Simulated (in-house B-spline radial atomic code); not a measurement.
Whole-atom quantities along the 2-electron series, configuration 1s2. Computed with a B-spline radial code for spherical atoms: non-relativistic Hartree-Fock, average of the configuration, point nuclei.

This level leaves out relativity, spin-orbit splitting included, which matters for heavy ions.

```tsv
ion	Z	E/Z² (Eh)	Σ<r²> (bohr²)	n(0)/Z³ (bohr⁻³)	Lamb diamagnetic shielding (ppm)	repulsion over attraction
Os74+	76	-0.9918	0.0010498	0.63105	2686.97	0.0041095
Ir75+	77	-0.9919	0.0010225	0.63112	2722.48	0.0040562
Pt76+	78	-0.99201	0.00099635	0.63119	2757.98	0.0040042
Au77+	79	-0.99211	0.00097116	0.63126	2793.48	0.0039535
Hg78+	80	-0.9922	0.00094691	0.63132	2828.98	0.0039042
Tl79+	81	-0.9923	0.00092356	0.63139	2864.48	0.003856
Pb80+	82	-0.99239	0.00090107	0.63145	2899.98	0.003809
Bi81+	83	-0.99249	0.00087938	0.63151	2935.48	0.0037631
Po82+	84	-0.99258	0.00085847	0.63157	2970.98	0.0037183
At83+	85	-0.99266	0.00083829	0.63163	3006.48	0.0036746
Rn84+	86	-0.99275	0.00081882	0.63169	3041.98	0.0036319
Fr85+	87	-0.99283	0.00080002	0.63175	3077.48	0.0035902
Ra86+	88	-0.99291	0.00078186	0.6318	3112.99	0.0035494
Ac87+	89	-0.99299	0.00076431	0.63186	3148.49	0.0035095
Th88+	90	-0.99307	0.00074735	0.63191	3183.99	0.0034706
Pa89+	91	-0.99315	0.00073094	0.63196	3219.49	0.0034324
U90+	92	-0.99322	0.00071507	0.63201	3254.99	0.0033952
Np91+	93	-0.99329	0.00069971	0.63206	3290.49	0.0033587
Pu92+	94	-0.99336	0.00068484	0.63211	3325.99	0.003323
Am93+	95	-0.99343	0.00067043	0.63216	3361.49	0.003288
Cm94+	96	-0.9935	0.00065648	0.6322	3396.99	0.0032538
Bk95+	97	-0.99357	0.00064296	0.63225	3432.49	0.0032202
Cf96+	98	-0.99363	0.00062985	0.63229	3467.99	0.0031874
Es97+	99	-0.9937	0.00061714	0.63234	3503.5	0.0031552
```

Question: With what power of Z does the column «Σ<r²> (bohr²)» change over this range?

Answer: A fit of the logarithm of its size against log Z from Z = 76 to 99 has slope -2.01. Unscreened non-relativistic hydrogenic orbitals would give -2.

Cost: 24 timed runs behind this needed 0.01 to 0.05 s of wall time each (median 0.02 s), on one thread (processor not recorded).
